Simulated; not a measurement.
Species: No I. Configuration: [Rn] 5f14 7s2.

Method: scalar-relativistic Kohn-Sham, PBE, spin-polarised, spherical densities, point nucleus; hard spherical wall at 2 bohr; computed with a radial shooting solver on a logarithmic mesh with Libxc functionals.

Energy parts (hartree):
total: -36570.3033
kinetic: 45635.5321
electron-nucleus: -95309.7093
Hartree: 13681.5114
exchange-correlation: -577.6374

Orbitals (lengths in bohr, moments of r in powers of bohr):
| orbital | occ. | eigenvalue (hartree) | <r^2> |
|---|---|---|---|
| 1s | 2 | -5526.733 | 0.0001914 |
| 2s | 2 | -1074.263 | 0.002823 |
| 2p | 6 | -851.5014 | 0.002707 |
| 3s | 2 | -277.4903 | 0.01817 |
| 3p | 6 | -217.1686 | 0.02052 |
| 3d | 10 | -173.6729 | 0.01728 |
| 4s | 2 | -72.56101 | 0.08220 |
| 4p | 6 | -53.00069 | 0.09956 |
| 4d | 10 | -36.43089 | 0.1076 |
| 4f | 14 | -19.87715 | 0.1010 |
| 5s | 2 | -14.72533 | 0.3351 |
| 5p | 6 | -8.49488 | 0.4427 |
| 5d | 10 | -2.87674 | 0.6092 |
| 6s | 2 | -0.14242 | 1.375 |
| 6p | 6 | 1.61946 | 1.608 |
| 5f | 14 | 2.18469 | 1.012 |
| 6d | 0 | 3.74667 | 1.742 |
| 7s | 2 | 6.52126 | 1.741 |
| 6f | 0 | 6.64787 | 1.628 |
| 7p | 0 | 8.83593 | 1.695 |

The highest occupied level is 7s at 177.45 eV. The configuration is held as typed, so some empty levels lie below it. Summed over all electrons, <r^2> = 43.08 bohr^2, which gives a Langevin (diamagnetic) susceptibility term of -34.1 x 10^-6 cm^3/mol.

Run time: the calculation behind this took 0.48 s on one thread (processor not recorded).
